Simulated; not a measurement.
CH7InSi (`C[SiH2][InH2]`). Charge 0, multiplicity 1. In: def2 effective core potential.

```xyz
10

C     0.4043   -1.1901   -1.0548
Si   -0.7448   -0.3613    0.1892
In    0.2556    1.8320    1.1084
H    -0.0434   -2.1146   -1.4267
H     1.3643   -1.4389   -0.5974
H     0.5935   -0.5375   -1.9098
H    -1.0166   -1.3109    1.3078
H    -2.0581   -0.0918   -0.4664
H    -0.0169    3.3568    0.3304
H     1.2622    1.8563    2.5193
```

(1) List the harmonic frequencies (cm⁻¹, unscaled) at PBE0-D4/def2-TZVP. (Estimate.)

(2) Is this a minimum?

Answers

(1) The program gave: 57i, 117, 164, 283, 287, 437, 471, 606, 615, 665, 697, 875, 889, 940, 1272, 1453, 1454, 1781, 1785, 2187, 2192, 3052, 3136, 3139.

(2) No: 1 imaginary mode, so it is a saddle point.

Wall-clock times of runs on this molecule (10 atoms): PBE0-D4/def2-TZVP relaxation, 73 s; PBE0-D4/def2-TZVP vibrational analysis, 4.8 min. They ran on 2 threads of Arm Neoverse N1. The hosts were shared, and the program was a development build.
